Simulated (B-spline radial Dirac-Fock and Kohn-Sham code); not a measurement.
## Compton profile of Es²²⁺

System: the Es²²⁺ ion in the configuration [Xe] 4f14 5d9.

Input file task.json (cfg lists n, l and occupation; rrms is the nuclear radius in fm):

```json
{"items": [{
  "Z": 99,
  "q": 22,
  "cfg": [[1, 0, 2], [2, 0, 2], [2, 1, 6], [3, 0, 2], [3, 1, 6], [3, 2, 10], [4, 0, 2], [4, 1, 6], [4, 2, 10], [4, 3, 14], [5, 0, 2], [5, 1, 6], [5, 2, 9]],
  "A": 252,
  "rrms": 5.8505,
  "do": ["scatter"],
  "s": [0.0, 0.05, 0.1, 0.15, 0.2, 0.25, 0.3, 0.35, 0.4, 0.45, 0.5, 0.6, 0.7, 0.8, 0.9, 1.0, 1.1, 1.2, 1.4, 1.6, 1.8, 2.0, 2.5, 3.0, 3.5, 4.0, 5.0, 6.0],
  "pz": [0, 0.1, 0.2, 0.3, 0.4, 0.5, 0.6, 0.8, 1.0, 1.2, 1.4, 1.6, 1.8, 2.0, 2.5, 3.0, 4.0, 5.0, 7.0, 10.0, 15.0, 20.0, 30.0, 40.0, 60.0, 100.0],
  "hv_scatter": [1000, 5000, 17479.3, 20000, 30000, 50000, 100000, 200000]
}]}
```

Launch: `python xray_run.py task.json out`

Model: the impulse approximation on relativistic Hartree-Fock (Dirac-Fock) wave functions, averaged over the configuration. Program: a radial B-spline solver. pz is in atomic units of momentum; subshell profiles are per electron, for a selection of subshells; open shells are spread over both j values by their weights.

| pz | J total | J 2p1/2 | J 4d5/2 | J 5d5/2 |
| --- | --- | --- | --- | --- |
| 0 | 4.574 | 0.0113 | 0.0537 | 0.112 |
| 0.4 | 4.559 | 0.0113 | 0.0537 | 0.112 |
| 0.5 | 4.550 | 0.0113 | 0.0537 | 0.112 |
| 0.6 | 4.540 | 0.0113 | 0.0537 | 0.112 |
| 0.8 | 4.512 | 0.0113 | 0.0537 | 0.112 |
| 1 | 4.475 | 0.0113 | 0.0537 | 0.112 |
| 1.2 | 4.428 | 0.0113 | 0.0537 | 0.112 |
| 1.4 | 4.371 | 0.0113 | 0.0537 | 0.111 |
| 1.6 | 4.302 | 0.0113 | 0.0537 | 0.110 |
| 1.8 | 4.222 | 0.0113 | 0.0537 | 0.109 |
| 2 | 4.131 | 0.0113 | 0.0536 | 0.107 |
| 2.5 | 3.857 | 0.0113 | 0.0535 | 0.0996 |
| 3 | 3.535 | 0.0113 | 0.0532 | 0.0867 |
| 4 | 2.881 | 0.0113 | 0.0517 | 0.0529 |
| 5 | 2.380 | 0.0113 | 0.0483 | 0.0248 |
| 7 | 1.804 | 0.0113 | 0.0360 | 0.00722 |
| 10 | 1.189 | 0.0112 | 0.0153 | 0.00579 |
| 15 | 0.5977 | 0.0109 | 0.00287 | 0.00105 |
| 20 | 0.3467 | 0.0102 | 0.00230 | 0.000524 |
| 30 | 0.1432 | 0.00790 | 0.00120 | 0.000317 |
| 40 | 0.07011 | 0.00542 | 0.000362 | 9.94e-05 |
| 60 | 0.02338 | 0.00215 | 3.17e-05 | 8.73e-06 |
| 100 | 0.005789 | 0.000360 | < 1e-6 | < 1e-6 |

J(0) = 4.574. The 5d5/2 subshell gives the largest part, 13 %.

Mean momentum ⟨p⟩ by subshell (a.u.): 1s1/2 129, 2s1/2 45.8, 2p1/2 59.0, 2p3/2 45.1, 3s1/2 22.4, 3p1/2 26.6, 3p3/2 22.4, 3d3/2 26.9, 3d5/2 25.7, 4s1/2 12.1, 4p1/2 13.6, 4p3/2 11.9, 4d3/2 13.5, 4d5/2 13.0, 4f5/2 14.4, 4f7/2 14.1, 5s1/2 6.46, 5p1/2 7.02, 5p3/2 6.34, 5d3/2 6.76, 5d5/2 6.57.

Values without a named source are computed, but for edge energies of neutral atoms, which are taken from tables.
